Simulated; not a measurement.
A barrier at the coupled-cluster level

Start structure (GeH$_{4}$S, singlet), relaxed at PBE0-D4/def2-TZVP:

```csv
atom,x (Å),y (Å),z (Å)
Ge1,-0.3627,-0.5171,-1.3529
H2,1.8019,0.6468,0.4850
S3,0.8744,-0.2674,0.8177
H4,-1.1000,0.8617,-1.0466
H5,-1.3849,-1.3415,-0.4499
H6,0.1715,0.6175,1.5466
```

The step: GeH₄S ([SH2][GeH2]) → GeH₂S ([SH][GeH]) + H₂; bonds formed: H2–H4; bonds broken: Ge1–H4, H2–S3. Computed with an electronic-structure code (basis: def2-TZVPP and def2-QZVPP); correlated methods freeze the cores. Filled d shells of the heavier atoms are correlated. The def2 sets are not built for correlating such inner shells, so the correlated values are less sure here. Extrapolation: Hartree–Fock as exp(−7.88 √X), correlation as X^−2.97. Energies below are by CCSD(T) at an estimated basis limit (MP2 extrapolated from triple and quadruple zeta, plus CCSD(T) − MP2 in triple zeta).

(1) What are the electronic barrier and the energy of the step, from the start structure to the end structure? (To be estimated.)

The T1 diagnostic stays at or below 0.015.

Results:

(1) The calculation gives: Barrier 14.73 kcal/mol; step energy -8.60 kcal/mol (downhill); reverse barrier, their difference, 23.33 kcal/mol. Barrier and step energy count from the start structure, the reverse barrier from the end structure.

The saddle point: One imaginary mode of 1018i cm⁻¹.
```
  pair  start (Å)  saddle (Å)  end (Å)
 H2–H4       3.29        1.06     0.75
Ge1–H4       1.59        1.73     2.71
 H2–S3       1.34        1.67     3.72
```

Zero-point energy (harmonic, PBE0-D4): ZPE is 19.81 kcal/mol at the start and 18.11 kcal/mol at the saddle, so the barrier goes from 14.73 to 13.03 kcal/mol.

First-order rate constant out of the start structure at 498 K by transition-state theory, with harmonic vibrational free energies alone and no tunnelling: ΔA‡ = 14.35 kcal/mol, so k = (kB T/h) exp(−ΔA‡/kB T) ≈ 10^7 s⁻¹ (an order of magnitude at best: rotation, the number of equivalent paths and anharmonicity are left out).

Labels in which every atom is bracketed show which atoms are joined, not bond orders.

For scale, one of the runs: CCSD(T)/def2-TZVPP, 146 basis functions, launched by `dft run in.yaml --threads 2 --pin off --events-out ev --progress --plain --max-ram 4352MiB`. The run took 13 s on 2 CPU threads of an Arm Neoverse V2 (shared host), with 0.83 GiB of host memory at its peak.
